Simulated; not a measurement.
Values are calculated unless marked as measured or tabulated.
Q: The table gives one normalised radial function P(r) = r R(r) of Pa15+ in [Xe] 4f14 5d8 (r in bohr). Level of theory: non-relativistic Kohn-Sham, TPSS, spin-polarised, spherical densities, point nucleus; open shells are filled with parallel spins first (spin-orbit coupling, left out, can overturn this in heavy ions); meta-GGA in the generalised Kohn-Sham scheme; relativity is left out, which matters for an element this heavy (a radial shooting solver on a logarithmic mesh with Libxc functionals).

r	P
0.00108	0.0717
0.001417	0.0912
0.00186	0.1147
0.002422	0.1415
0.003179	0.1723
0.004173	0.2045
0.005434	0.2331
0.007132	0.2529
0.009362	0.2524
0.01219	0.2195
0.016	0.1382
0.021	0.0021
0.02735	-0.1700
0.0359	-0.3402
0.04712	-0.4134
0.06135	-0.2956
0.08053	0.0448
0.1057	0.4483
0.1376	0.5742
0.1807	0.1741
0.2371	-0.5352
0.3113	-0.8255
0.4053	-0.2369
0.532	0.8334
0.6983	1.4180
0.9093	1.1491
1.193	0.5266
1.567	0.1307
2.04	0.0169
2.677	0.0008

Which n and l does it have? It may be an empty orbital.

A: n = 5, l = 0: the number of nodes gives n - l - 1 = 4, the rise at small r (about r^(l+1)) gives l, and the extent must fit the shell. The curve is that of 5s up; the table hardly tells the two spins apart. 5s up: eigenvalue -475.85 eV, 4 radial nodes at r = 0.0211, 0.0782, 0.194, 0.431 bohr, <r> = 0.753 bohr, 90 % of the charge inside 1.05 bohr.

Run time: the run behind this took 0.29 s (wall time) on one thread (processor not recorded).
